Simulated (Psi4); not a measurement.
The Psi4 input:
```
memory 2 GB

molecule mol {
0 1
B    -0.000000   -0.000000   -0.194172
H     0.000000    0.000000    0.970862
}

set {
  basis sto-3g
  reference rks
}

energy('pbe0')
print_variables()
```

**Question.** Estimate the dipole moment that Psi4 1.11 with PBE0/STO-3G returns for this input.

**Answer.** 1.04 D

**Question.** What is the computed total energy (PBE0/STO-3G)?

**Answer.** -24.8705 Eh

**Question.** Give the number of basis functions at the level PBE0/STO-3G.

**Answer.** 6
